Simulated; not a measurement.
Ionisation ladder of hafnium, from Hf I to Hf VIII. Each ion is in the ground configuration listed by NIST, and IE = E(next ion) - E(this ion). Calculated with a radial shooting solver on a logarithmic mesh with Libxc functionals: scalar-relativistic Kohn-Sham, BLYP, spin-unpolarised, spherical densities, finite nucleus; Fermi nuclear charge, rms radius 5.347 fm.

| species | configuration | E (hartree) | IE, Delta-SCF (eV) | IE, NIST (eV) | kind | error (eV) |
|---|---|---|---|---|---|---|
| Hf I | [Xe] 4f14 5d2 6s2 | -15077.0789 | 6.378 | 6.825 | exp. | -0.448 |
| Hf II | [Xe] 4f14 5d1 6s2 | -15076.8445 | 15.797 | 14.61 | theory | +1.187 |
| Hf III | [Xe] 4f14 5d2 | -15076.2640 | 21.812 | 22.55 | theory | -0.738 |
| Hf IV | [Xe] 4f14 5d1 | -15075.4624 | 32.890 | 33.37 | semi-emp. | -0.480 |
| Hf V | [Xe] 4f14 | -15074.2537 | 69.510 | 68.37 | semi-emp. | +1.140 |
| Hf VI | [Xe] 4f13 | -15071.6993 | 102.16 | 98 | theory | +4.2 |
| Hf VII | [Kr] 4d10 4f13 5s2 5p5 | -15067.9451 | 119.56 | 118 | theory | +1.6 |
| Hf VIII | [Kr] 4d10 4f13 5s2 5p4 | -15063.5515 | 137.46 | 137 | theory | +0.5 |

Reference values: NIST Atomic Spectra Database (exp. = measured, semi-emp. = semi-empirical, theory = theoretical value adopted there). The ionisation energy per charge of the ion left behind rises most, in proportion, at Hf V ([Xe] 4f14), from 8.222 to 13.902 eV. Against the entries that are not theoretical the mean signed error is -2.1 % and the largest -6.6 %. Spin polarisation and multiplet splitting are left out, so open shells lie too high by an amount that depends on their filling. Spin-orbit splitting is averaged out at the scalar-relativistic level.

Beside tabulated values, note that spin-unpolarised runs miss the spin-polarisation part of the exchange energy of open shells.

Time and hardware: 9 timed runs behind this took 0.14 to 6.7 s of wall time each (median 0.15 s), on one thread (processor not recorded).
